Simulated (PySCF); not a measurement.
Two species compared at the same levels of theory.

First species: C₈H₁₂Cl₂.
Numbering: `[CH3:1]/[C:2](=[CH:3]/[CH2:4][CH:5]1[CH2:6][CH2:7]1)[CH:8]([Cl:9])[Cl:10]` (hydrogens: H11, H12, H13 on C1; H14 on C3; H15, H16 on C4; H17 on C5; H18, H19 on C6; H20, H21 on C7; H22 on C8)

Second species: C4H5F3OS.
SMILES with atom numbers: `[CH3:1][CH2:2][C:3](=[S:4])[O:5][C:6]([F:7])([F:8])[F:9]` (hydrogens: H10, H11, H12 on C1; H13, H14 on C2)

Levels: PBE0/pcSseg-1 for dipole moment, HOMO energy, LUMO energy and HOMO–LUMO gap; GFN2-xTB for rotational constant A and rotational constant C. Geometries: GFN2-xTB. Each structure is a single optimised conformer of the isolated species, non-relativistic unless stated; the electronic structure was computed with PySCF and density fitting.

Dipoles, sizes and rotational constants follow the conformer. The torsions of the flexible species, by atom-mapped SMILES:
- `[CH3:1]/[C:2](=[CH:3]/[CH2:4][CH:5]1[CH2:6][CH2:7]1)[CH:8]([Cl:9])[Cl:10]`: C2–C3–C4–C5 104°, C3–C4–C5–C6 -155°, C1–C2–C8–Cl9 64°
- `[CH3:1][CH2:2][C:3](=[S:4])[O:5][C:6]([F:7])([F:8])[F:9]`: C1–C2–C3–S4 112°, C2–C3–O5–C6 177°, C3–O5–C6–F7 -178°

Task: Which of the two has the higher rotational constant C, and by how much?

Result: The second: 0.819 GHz against 0.495 GHz, a difference of 0.324 GHz.

Task: Which has the higher HOMO–LUMO gap?

Result: The first: 6.93 eV against 4.94 eV, a difference of 1.99 eV.

Task: Which has the higher LUMO energy?

Result: The first: -0.50 eV against -2.23 eV, a difference of 1.73 eV.

Task: Which has the higher dipole moment?

Result: The second: 2.97 D against 2.61 D, a difference of 0.36 D.

Task: Which has the higher rotational constant A?

Result: The second: 2.021 GHz against 1.454 GHz, a difference of 0.567 GHz.

Task: Which of the two has the higher HOMO energy, and by how much?

Result: The second: -7.17 eV against -7.43 eV, a difference of 0.26 eV.

On the first: In atomic units the dipole is 1.03 e·bohr (1 au = 2.5417 D).

On the second: In atomic units the dipole is 1.17 e·bohr (1 au = 2.5417 D).

Of two timed runs behind this (PBE0/pcSseg-1 NMR shielding; inputs of 14 to 22 atoms), the shorter needed 26 s of wall time and the longer 72 s, on one thread of Arm Neoverse V1 or Intel Xeon. The hosts were shared with other jobs, which can slow a run.
